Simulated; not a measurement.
`[SiH3][SiH2][GaH2]` + `CCN` → `CC[NH][GaH2]` + `[SiH3][SiH3]`  (cleavage of the Ga–Si bond)

Isolated molecules relaxed with PBE0-D4/def2-TZVP; ΔE leaves out vibrations. CCSD(T)/CBS adds triple-zeta CCSD(T) − MP2 to the extrapolated MP2 energy (def2 sets, frozen cores). DFT in def2-TZVPP. B3LYP here is the variant with VWN-RPA as its local correlation; programs differ in this. HSE06 is defined as in plane-wave codes. For Ga outer-core shells are correlated without core-valence functions, which leaves a few kJ/mol of doubt a bond. Scalar relativity is left out up to krypton. One conformer a species, not always the lowest.

```
             level  ΔE (kcal/mol)  difference from CCSD(T)/CBS
       LDA (SPW92)           -8.0                          0.9
            PBE-D4           -5.5                          3.4
         revPBE-D4           -5.9                          3.0
           BLYP-D4           -8.6                          0.3
            B97M-V           -6.8                          2.1
           PBE0-D4           -5.2                          3.7
          B3LYP-D4           -8.1                          0.8
        r2SCANh-D4           -7.2                          1.7
        r2SCAN0-D4           -6.8                          2.1
          HSE06-D4           -5.1                          3.8
      CAM-B3LYP-D4           -9.5                         -0.6
           ωB97X-V           -8.2                          0.7
           ωB97M-V           -7.9                          1.0
            B2PLYP           -9.3                         -0.4
          PBE-QIDH           -7.3                          1.6
               PBE           -5.4                          3.5
            revPBE           -4.6                          4.3
              PBE0           -5.1                          3.8
             B3LYP           -7.9                          1.0
           r2SCAN0           -6.8                          2.1
             HSE06           -5.1                          3.8
             BHLYP           -8.3                          0.6
         CAM-B3LYP           -9.5                         -0.6
           LC-ωPBE           -7.3                          1.6
RPA@PBE/def2-TZVPP           -9.7                         -0.8
       HF/def2-SVP           -9.3                         -0.4
      MP2/def2-SVP          -12.4                         -3.5
     CCSD/def2-SVP          -11.0                         -2.1
  CCSD(T)/def2-SVP          -11.5                         -2.6
     HF/def2-TZVPP           -8.7                          0.2
    MP2/def2-TZVPP          -10.6                         -1.7
SCS-MP2/def2-TZVPP          -10.8                         -1.9
   CCSD/def2-TZVPP           -8.9                          0.0
CCSD(T)/def2-TZVPP           -9.1                         -0.2
     HF/def2-QZVPP           -8.9                          0.0
    MP2/def2-QZVPP          -10.5                         -1.6
SCS-MP2/def2-QZVPP          -10.7                         -1.8
      HF/CBS(def2)           -8.9                          0.0
     MP2/CBS(def2)          -10.3                         -1.4
    CCSD/CBS(def2)           -8.7                          0.2
       CCSD(T)/CBS           -8.9                            0
```

(1) What do rigid-rotor, harmonic-oscillator terms from PBE0-D4/def2-TZVP frequencies (298.15 K, 1 bar) make of the CCSD(T)/CBS value? (An estimate is asked.)

Largest T1 diagnostic among the species: 0.014.

Answers

(1) The program gave: ΔZPE = -1.6 kcal/mol, ΔH = -10.9 kcal/mol, ΔS = -31 J/(mol·K), ΔG = -8.7 kcal/mol.

Leaving LDA and LC-ωPBE aside and taking each functional with its dispersion term where it has one, the values spread over 4.4 kcal/mol, from CAM-B3LYP-D4 to HSE06-D4. LDA lies −2.6 kcal/mol from PBE without D4. At CCSD(T), def2-SVP lies −2.6 kcal/mol from the extrapolated value and def2-TZVPP −0.2 kcal/mol.

CCSD(T)/CBS has its own doubt, a few kJ/mol and more with outer-core shells, so smaller differences from it don't rank the levels.

Wall-clock times of runs on species here (8 to 12 atoms): HSE06-D4/def2-TZVPP single point, 1.6 s on 2 threads; PBE-D4/def2-TZVPP single point (4 runs), 1.2 to 4.8 s each on 2 to 4 threads; LC-wPBE/def2-TZVPP single point (2 runs), 4 to 5.5 s each on 2 to 4 threads; r2SCAN0-D4/def2-TZVPP single point (4 runs), 1.7 to 8.5 s each on 2 to 4 threads; MP2/def2-QZVPP single point (4 runs), 8.5 to 59 s each on 2 to 4 threads; PBE0-D4/def2-TZVP vibrational analysis (4 runs), 20 s to 5.7 min each on 2 to 4 threads. They ran on Arm Neoverse V2 or Intel Xeon at 2.5 GHz (where recorded). Some hosts were shared, so the times are rough. The program was a development build.
